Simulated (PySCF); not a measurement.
# Computed properties of Ga(H)2(F)(AsH3) (AsFGaH₅), SMILES [AsH3].[F][GaH2] (of its parts, which are bonded in the computed structure), neutral, multiplicity 1

Ga(H)2(F)(AsH3) (AsFGaH5), SMILES [AsH3].[F][GaH2] (of its parts, which are bonded in the computed structure), neutral, multiplicity 1. The structure is a stationary point at B3LYP-D3(BJ)/def2-SVP. The structure was generated by enumeration; whether it is a known compound was not checked. One conformer was computed; it need not be the lowest. All values are computed for the isolated molecule unless a solvent is named; none is compared with measurement here.

**Structure.** The optimised structure has Cs symmetry. All 18 harmonic modes at B3LYP-D3(BJ)/def2-SVP (PySCF) are real, so it is a minimum.

**Vibrations.** The strongest infrared lines (harmonic, unscaled, degenerate partners summed) lie at 1970 cm⁻¹ (237 km/mol, H 98 %), 635 cm⁻¹ (199 km/mol, F 43 %, H 42 %, Ga 15 %), 654 cm⁻¹ (199 km/mol, H 56 %, F 34 %, Ga 9 %). The softest mode is at 70 cm⁻¹ and the zero-point energy is 24.9 kcal/mol.

**Electronic structure.** HF/def2-TZVPD (PySCF) places the frontier levels at -11.36 and 1.58 eV, a gap of 12.94 eV, and gives a dipole moment of 3.95 D and a mean polarisability of 61.2 bohr³. PBE/def2-TZVPD (PySCF) at the same geometry gives -6.93 and -1.44 eV, so its gap is 7.45 eV narrower. An orbital gap is neither the optical nor the fundamental gap.

**Excitations.** TDDFT-B3LYP/def2-SVPD (PySCF) has S1 at 6.26 eV (198 nm, f = 0.001, dark); the most intense of the 10 singlets computed lies at 7.13 eV (f = 0.35). T1 (TDA) is at 5.93 eV. TDDFT-PBE/def2-SVPD (PySCF) puts S1 at 5.62 eV. No vertical singlet excitation falls in the visible range (under 3.1 eV).

**NMR.** GIAO shifts at KT2/pcSseg-1 (PySCF) (non-relativistic, atoms alike by connectivity averaged): ¹H from 3.8 to 5.7 ppm against TMS; ¹⁹F at -214.8 ppm against CFCl3.
